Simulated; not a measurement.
A set of 12 reactions (redistribution), with CCSD(T)/CBS values in kJ/mol:

| reaction | ΔE |
| --- | --- |
| `C[BH][GaH2]` + `C=N[SiH2]Cl` → `Cl[BH][GaH2]` + `C=N[SiH2]C` | 14.8 |
| `[BH2][AlH][OH]` + `CNC[TeH]` → `BNC[TeH]` + `[CH3][AlH][OH]` | -263.5 |
| `C[SiH2][B](C)[AlH2]` + `B[SiH](C)S` → `B[SiH](S)[SiH2]C` + `C[B](C)[AlH2]` | -22.1 |
| `P[SiH2]CCl` + `C[Se][GaH2]` → `ClC[SiH2][GaH2]` + `C[Se]P` | 93.1 |
| `[F][Ti]([F])([F])[Br]` + `BC(C)Br` → `[F][Ti]([F])([Br])[Br]` + `BC(C)F` | 75.5 |
| `F[Si](F)(O[SiH3])O[SiH3]` + `F[SiH](Cl)Cl` → `F[Si](F)(Cl)O[SiH3]` + `F[SiH](Cl)O[SiH3]` | 2.2 |
| `O[B-]1(O)OC=CC=[O+]1` + `[CH3][Al]([OH])[SiH2]F` → `OB(O)[SiH2]F` + `[CH3][Al-]1([OH])[O]C=CC=[O+]1` | -147.5 |
| `NCB(O)Cl` + `S[CH2][ZnH]` → `OB(S)Cl` + `NC[CH2][ZnH]` | -92.6 |
| `F[Si](F)(Cl)Cl` + `[OH][GeH2][SiH](O)Cl` → `F[Si](Cl)(Cl)Cl` + `[OH][GeH2][SiH](O)F` | 19.2 |
| `C[SiH](O)[SnH3]` + `F[SiH2][GaH2]` → `C[SiH](O)[GaH2]` + `F[SiH2][SnH3]` | 6.7 |
| `BCBC` + `[AlH2][Br]` → `[BH2][AlH2]` + `CBCBr` | 265.1 |
| `C[SiH](Cl)CN` + `[NH2][Hf]([NH2])([Cl])[Cl]` → `C[SiH](N)CN` + `[NH2][Hf]([Cl])([Cl])[Cl]` | -35.6 |

Computed with an electronic-structure code on PBE0-D4/def2-TZVP structures; ΔE is electronic, products minus reactants. CCSD(T)/CBS adds triple-zeta CCSD(T) − MP2 to the extrapolated MP2 energy (def2 sets, frozen cores). This one scheme is used for every species. DFT in def2-TZVPP. B3LYP here is the variant with VWN-RPA as its local correlation; programs differ in this. def2 core potentials past Kr. For Br, Ga, Ge, Hf, Se, Sn, Te, Ti outer-core shells are correlated without core-valence functions, which leaves a few kJ/mol of doubt a bond. Scalar relativity is left out up to krypton. Each species was taken in one conformer, which may not be the lowest. Close contacts that the SMILES don't draw, and that count in the energies: Ga···Cl 2.76 Å in `ClC[SiH2][GaH2]`; Br···B 2.28 Å in `BC(C)Br`; Zn···N 2.48 Å in `NC[CH2][ZnH]`; Br···B 2.47 Å in `CBCBr`.

Problem. Give the mean, mean absolute and largest difference (level minus CCSD(T)/CBS, kJ/mol) for: PBE0-D4, B3LYP-D4, ωB97X-V, PBE, r2SCAN, PBE0, B3LYP, HF/def2-TZVPP, MP2/def2-TZVPP, SCS-MP2/def2-TZVPP, CCSD/def2-TZVPP, MP2/def2-QZVPP, HF/CBS(def2), CCSD/CBS(def2). (An estimate is asked.)

Solution. Computed: 
```csv
level,mean,mean absolute,largest
PBE0-D4,0.0,2.7,10.6
B3LYP-D4,-1.8,2.6,-5.3
ωB97X-V,0.4,1.6,6.2
PBE,-0.3,5.5,16.2
r2SCAN,-0.5,3.4,-10.7
PBE0,0.2,2.4,12.0
B3LYP,-1.2,2.3,-6.4
HF/def2-TZVPP,0.5,9.6,-24.7
MP2/def2-TZVPP,-0.6,3.6,-10.6
SCS-MP2/def2-TZVPP,-0.8,1.9,-4.5
CCSD/def2-TZVPP,0.2,2.1,4.6
MP2/def2-QZVPP,-0.3,3.2,-11.1
HF/CBS(def2),0.5,10.0,-24.1
CCSD/CBS(def2),0.8,1.6,3.9
```

The largest T1 diagnostic in the set is 0.022, for `[F][Ti]([F])([F])[Br]` (customary mark 0.02).

CCSD(T)/CBS is a level of theory with its own doubt, and the functionals carry their triple-zeta basis error, so these figures describe this set and don't rank the functionals.

Wall times of runs on species here (4 to 15 atoms): PBE0-D4/def2-TZVPP single point (48 runs), 0.65 to 13 s each on 2 to 8 threads, plus one NVIDIA H100 GPU for 3 of the runs; B3LYP-D4/def2-TZVPP single point (48 runs), 1 to 16 s each on 2 to 8 threads, plus one NVIDIA H100 GPU for 3 of the runs; CCSD(T)/def2-QZVPP single point (4 runs), 6.5 s to 3.7 min each on 2 threads, plus one NVIDIA H100 GPU for 3 of the runs; MP2/def2-QZVPP single point (42 runs), 3.9 to 56 s each on 2 to 8 threads, plus one NVIDIA H100 GPU for 3 of the runs; CCSD(T)/def2-TZVPP single point (46 runs), 2.7 s to 19 min each on 2 to 8 threads, plus one NVIDIA H100 GPU for 5 of the runs; PBE0-D4/def2-TZVP vibrational analysis (38 runs), 16 s to 5.8 min each on 2 to 8 threads, plus one NVIDIA H100 GPU for 2 of the runs. They ran on various AMD EPYC, Arm Neoverse and Intel Xeon processors (where recorded). Some hosts and some GPUs were shared with other jobs. The program was a development build.
